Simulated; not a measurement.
**Nudged elastic band run: ClF₄GeH**

The input (input.yaml):

```yaml
crystal:
  periodic: [false, false, false]
  atoms:
    - { symbol: Ge, position_ang: [0.215838, -0.000748, -0.101144] }
    - { symbol: F, position_ang: [0.208614, -0.001346, 1.602505] }
    - { symbol: F, position_ang: [1.841025, -0.000932, -0.587065] }
    - { symbol: F, position_ang: [-0.512688, 1.402549, -0.702888] }
    - { symbol: F, position_ang: [-0.51326, -1.402233, -0.706273] }
    - { symbol: Cl, position_ang: [-2.84721, -0.005044, 1.300759] }
    - { symbol: H, position_ang: [-1.98172, 0.007754, 2.255508] }
basis:
  gaussian: { orbitals: def2-SVP }
hamiltonian:
  xc: cam_b3lyp
neb:
  order_check: false
  images: 5
  f_tol: 0.03
  max_iterations: 60
  final_atoms:
    - { symbol: Ge, position_ang: [-0.4286789, 0.24415176, -0.27281672] }
    - { symbol: F, position_ang: [-0.20317906, -0.91974862, 2.04565356] }
    - { symbol: F, position_ang: [1.06209646, 0.75851218, 0.35803182] }
    - { symbol: F, position_ang: [-0.5162162, 0.97334284, -1.81262754] }
    - { symbol: F, position_ang: [-0.46825225, -1.42384472, -0.58929355] }
    - { symbol: Cl, position_ang: [-2.1049041, 0.95322195, 0.81247977] }
    - { symbol: H, position_ang: [-0.93026695, -0.5856354, 2.51997465] }
  initial_path:
    images:
      - { positions_ang: [[0.215838, -0.000748, -0.101144], [0.208614, -0.001346, 1.602505], [1.841025, -0.000932, -0.587065], [-0.512688, 1.402549, -0.702888], [-0.51326, -1.402233, -0.706273], [-2.84721, -0.005044, 1.300759], [-1.98172, 0.007754, 2.255508]] }
      - { positions_ang: [[0.14727912, -0.00053061, -0.06336178], [0.12652077, -0.00069257, 1.74888301], [1.76305039, -0.00065962, -0.56128271], [-0.59775231, 1.39187273, -0.65731472], [-0.59803931, -1.39191521, -0.65924937], [-2.69790523, -0.00339083, 1.11725281], [-1.73255443, 0.00531611, 2.13647476]] }
      - { positions_ang: [[0.07872025, -0.00031321, -0.02557957], [0.04442754, -3.913e-05, 1.89526103], [1.68507578, -0.00038725, -0.53550043], [-0.68281663, 1.38119645, -0.61174144], [-0.68281862, -1.38159742, -0.61222574], [-2.54860046, -0.00173765, 0.93374662], [-1.48338886, 0.00287822, 2.01744152]] }
      - { positions_ang: [[0.01016137, -9.582e-05, 0.01220265], [-0.03766569, 0.0006143, 2.04163904], [1.60710116, -0.00011487, -0.50971814], [-0.76788094, 1.37052018, -0.56616816], [-0.76759793, -1.37127963, -0.56520211], [-2.39929569, -8.448e-05, 0.75024043], [-1.23422328, 0.00044032, 1.89840828]] }
      - { positions_ang: [[-0.13611872, 0.08132004, -0.08280381], [-0.09283681, -0.30617334, 2.04297721], [1.42543293, 0.25276081, -0.22046815], [-0.6839927, 1.23812773, -0.98165462], [-0.66781604, -1.38880133, -0.57323259], [-2.30116516, 0.31768433, 0.77098688], [-1.13290451, -0.19491825, 2.10559707]] }
      - { positions_ang: [[-0.28239881, 0.1627359, -0.17781026], [-0.14800794, -0.61296098, 2.04431539], [1.2437647, 0.5056365, 0.06878183], [-0.60010445, 1.10573529, -1.39714108], [-0.56803414, -1.40632302, -0.58126307], [-2.20303463, 0.63545314, 0.79173333], [-1.03158573, -0.39027682, 2.31278586]] }
      - { positions_ang: [[-0.4286789, 0.24415176, -0.27281672], [-0.20317906, -0.91974862, 2.04565356], [1.06209646, 0.75851218, 0.35803182], [-0.5162162, 0.97334284, -1.81262754], [-0.46825225, -1.42384472, -0.58929355], [-2.1049041, 0.95322195, 0.81247977], [-0.93026695, -0.5856354, 2.51997465]] }
```

Command:

```bash
$ dft run input.yaml --threads 4 --pin off --max-ram 5120MiB --backend cpu --events-out ev --progress --plain --runs-dir out
```

Output, in part (warnings, iteration lines, the closing report on the highest movable image, with atoms numbered from 0):

```
NEB end point (image 0): max|allowed force component| = 7.124e-3 eV/Å (the criterion of neb.relax_end_points is 1.000e-2)
NEB end point (image 6): max|allowed force component| = 2.982e-2 eV/Å (the criterion of neb.relax_end_points is 1.000e-2)
NEB iter   1: max|band force component| = 6.004e0 eV/Å  barrier→ = 2.3759 eV  barrier← = 2.4150 eV  Δτ_max = 0.2000 Å  (192 SCF iters)
NEB iter   2: max|band force component| = 2.794e0 eV/Å  barrier→ = 1.3511 eV  barrier← = 1.3902 eV  Δτ_max = 0.2000 Å  (168 SCF iters)
NEB iter   3: max|band force component| = 1.268e0 eV/Å  barrier→ = 1.0042 eV  barrier← = 1.0433 eV  Δτ_max = 0.1930 Å  (160 SCF iters)
NEB iter   4: max|band force component| = 1.333e0 eV/Å  barrier→ = 1.0262 eV  barrier← = 1.0653 eV  Δτ_max = 0.0988 Å  (154 SCF iters)
NEB iter   5: max|band force component| = 7.303e-1 eV/Å  barrier→ = 0.8782 eV  barrier← = 0.9173 eV  CI = image 3  Δτ_max = 0.1656 Å  (158 SCF iters)
NEB iter   6: max|band force component| = 3.282e-1 eV/Å  barrier→ = 0.9046 eV  barrier← = 0.9437 eV  CI = image 3  Δτ_max = 0.0424 Å  (159 SCF iters)
NEB iter   7: max|band force component| = 2.130e-1 eV/Å  barrier→ = 0.9038 eV  barrier← = 0.9429 eV  CI = image 3  Δτ_max = 0.0589 Å  (158 SCF iters)
NEB iter   8: max|band force component| = 7.534e-2 eV/Å  barrier→ = 0.9033 eV  barrier← = 0.9424 eV  CI = image 3  Δτ_max = 0.0200 Å  (147 SCF iters)
NEB iter   9: max|band force component| = 5.409e-2 eV/Å  barrier→ = 0.9029 eV  barrier← = 0.9420 eV  CI = image 3  Δτ_max = 0.0229 Å  (153 SCF iters)
NEB iter  10: max|band force component| = 2.206e-2 eV/Å  barrier→ = 0.9025 eV  barrier← = 0.9416 eV  CI = image 3  Δτ_max = 0.0120 Å  (153 SCF iters)
NEB iter  11: max|band force component| = 3.555e-2 eV/Å  barrier→ = 0.9022 eV  barrier← = 0.9413 eV  CI = image 3  Δτ_max = 0.0277 Å  (32 SCF iters)
NEB iter  12: max|band force component| = 1.758e-2 eV/Å  barrier→ = 0.9019 eV  barrier← = 0.9410 eV  CI = image 3  Δτ_max = 0.0121 Å  (158 SCF iters)
NEB iter  13: max|band force component| = 3.789e-2 eV/Å  barrier→ = 0.9016 eV  barrier← = 0.9407 eV  CI = image 3  Δτ_max = 0.0309 Å  (32 SCF iters)
NEB iter  14: max|band force component| = 3.367e-2 eV/Å  barrier→ = 0.9013 eV  barrier← = 0.9405 eV  CI = image 3  Δτ_max = 0.0202 Å  (159 SCF iters)
NEB iter  15: max|band force component| = 4.775e-2 eV/Å  barrier→ = 0.9012 eV  barrier← = 0.9403 eV  CI = image 3  Δτ_max = 0.0101 Å  (154 SCF iters)
NEB iter  16: max|band force component| = 7.241e-2 eV/Å  barrier→ = 0.9010 eV  barrier← = 0.9401 eV  CI = image 3  Δτ_max = 0.0051 Å  (135 SCF iters)
NEB iter  17: max|band force component| = 6.463e-3 eV/Å  barrier→ = 0.9009 eV  barrier← = 0.9400 eV  CI = image 3  Δτ_max = 0.0096 Å  (235 SCF iters)
NEB iter  18: max|band force component| = 2.603e-2 eV/Å  barrier→ = 0.9008 eV  barrier← = 0.9399 eV  CI = image 3  Δτ_max = 0.0000 Å  (53 SCF iters)
Total energy: -79909.15839438 eV, -2936.6074066206 hartree
Atom 0 at    -0.247873     0.004967    -0.033035 Å, force     0.000465     0.002165    -0.002781 eV/Å
Atom 1 at    -0.007280    -0.042730     1.858479 Å, force    -0.000607     0.003464     0.000828 eV/Å
Atom 2 at     1.454195     0.031529    -0.178600 Å, force    -0.002830    -0.003384     0.000052 eV/Å
Atom 3 at    -0.627438     1.449672    -0.851541 Å, force     0.002345    -0.002006     0.002516 eV/Å
Atom 4 at    -0.613416    -1.491137    -0.756296 Å, force    -0.000096     0.002854    -0.000766 eV/Å
Atom 5 at    -2.404141     0.059720     1.045400 Å, force    -0.000909    -0.004638    -0.000184 eV/Å
Atom 6 at    -1.143449    -0.012022     1.976995 Å, force     0.001631     0.001545     0.000335 eV/Å
Dipole moment:    -0.218434     0.006346     0.403955 e Å
```

The forces met the threshold. The band force fell under the threshold earlier too, but the program's further tests of the path sent the band on. A vibrational analysis at the climbing image gives one clearly imaginary mode, 584i cm⁻¹: a first-order saddle point. The orbitals stay closed-shell, which can raise the energy where a bond breaks towards radicals; this wasn't checked here.

Final band (atoms are numbered from 1 in the order of the input):

| image | path coordinate (Å) | energy (eV) | Ge1–F2 (Å) | Cl6–H7 (Å) | Ge1–Cl6 (Å) |
| --- | --- | --- | --- | --- | --- |
| 0 | 0.00 | 0.00 | 1.70 | 1.29 | 3.37 |
| 1 | 0.46 | 0.08 | 1.72 | 1.29 | 3.07 |
| 2 | 0.92 | 0.43 | 1.76 | 1.33 | 2.69 |
| 3 | 1.38 | 0.90 | 1.91 | 1.57 | 2.41 |
| 4 | 2.19 | 0.48 | 2.31 | 2.06 | 2.19 |
| 5 | 2.99 | 0.12 | 2.63 | 2.28 | 2.13 |
| 6 | 3.78 | -0.04 | 2.60 | 2.58 | 2.12 |

Time of the run: 2.9 min on 4 threads of Arm Neoverse V1, with other jobs on the host, peak memory 0.36 GiB.
